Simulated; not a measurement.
Saddle point of CH5BClN, singlet (CH₅BClN ([CH3][B]([NH2])[Cl]) → CH₂BCl ([CH2][B][Cl]) + NH₃ (still joined by a long B–N bond); bonds formed: N2–H4; bonds broken: C3–H4; bonds weakened to dative contacts: B1–N2), PBE0-D4/def2-TZVP structure:

B1  (-0.242, 0.503, -0.316)
N2  (0.637, 0.379, 0.953)
C3  (-0.665, -0.836, -0.695)
H4  (0.627, -0.630, 0.127)
Cl5  (-0.168, 1.999, -1.252)
H6  (1.476, 0.941, 0.972)
H7  (0.188, 0.350, 1.858)
H8  (-1.006, -1.092, -1.692)
H9  (-0.847, -1.615, 0.045)
(Å)

Energies are electronic, without zero-point energy. Barriers and step energies count from the start structure reached by relaxing down the imaginary mode; all methods use the PBE0-D4 structures, on which another method's saddle can fall below an end. Computed with an electronic-structure code (basis: def2-TZVPP, with def2-QZVPP for the basis limit); correlated methods freeze the cores. B3LYP uses VWN-RPA correlation. Extrapolation: Hartree–Fock as exp(−7.88 √X), correlation as X^−2.97.

```tsv
method	barrier (kcal/mol)	step energy (kcal/mol)
SPW92	68.66	47.56
PBE-D4	72.87	48.46
BLYP-D4	?	49.09
r2SCAN-D4	77.30	50.62
B97M-V	?	51.36
PBE0-D4	77.58	50.35
B3LYP-D4	80.14	50.68
r2SCAN0-D4	80.20	51.65
BHLYP-D4	85.89	52.95
CAM-B3LYP-D4	?	51.93
wB97X-V	81.85	52.33
wB97M-V	80.11	50.78
B2PLYP	80.95	50.82
PBE-QIDH	80.71	51.35
RPA on PBE	80.16	49.46
HF	95.86	56.22
MP2	79.65	50.13
CCSD	83.83	50.94
CCSD(T)	81.06	49.74
```

(1) Fill in the withheld barriers. (An estimate is asked for; the value comes from the calculation.)

No T1 diagnostic of these runs exceeds 0.012.

## Answers

(1) Computed: B97M-V 80.42; BLYP-D4 76.59; CAM-B3LYP-D4 81.83 kcal/mol. Each is the energy of the saddle less that of the start structure, by the same method.

For comparison, the barrier by CCSD(T) at an estimated basis limit (MP2 extrapolated from triple and quadruple zeta, plus CCSD(T) − MP2 in triple zeta) is 80.84 kcal/mol.

Labels in which every atom is bracketed show which atoms are joined, not bond orders.

For scale, one of the runs: CCSD(T)/def2-TZVPP, 205 basis functions, launched by `dft run in.yaml --threads 4 --pin off --events-out ev --progress --plain --max-ram 9574MiB`. The run took 40 s on 4 CPU threads of an Arm Neoverse V1 (shared host), with 2.7 GiB of host memory at its peak.
